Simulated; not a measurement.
Values are calculated unless marked as measured or tabulated.
Correlation energies from several functionals, in hartree. Species: Ra+ [Rn] 7s1; La3+ [Xe]. Code: a radial shooting solver on a logarithmic mesh with Libxc functionals. Model: non-relativistic Kohn-Sham, r2SCAN, spin-polarised, spherical densities, point nucleus; meta-GGA in the generalised Kohn-Sham scheme. Every spin shell is full or empty, so the densities are truly spherical. Functionals are evaluated on that one density, not self-consistently.

functional      Ra+     La3+
PW92        -9.1466  -5.3509
VWN5        -9.1828  -5.3737
PZ          -9.1574  -5.3518
Wigner      -4.6785  -2.9084
Chachiyo    -9.0502  -5.2843
PBE         -5.4062  -3.0029
PBEsol      -6.0450  -3.3908
P86         -6.0792  -3.4068
OP (B88)    -4.6414  -2.7417
TPSS        -5.4021  -3.0047
revTPSS     -5.4468  -3.0375
SCAN        -5.4345  -2.9884
B95         -6.7353  -3.7031

Run times: of two timed runs behind this, the shorter took 0.3 s of wall time and the longer 0.53 s, on one thread (processor not recorded).
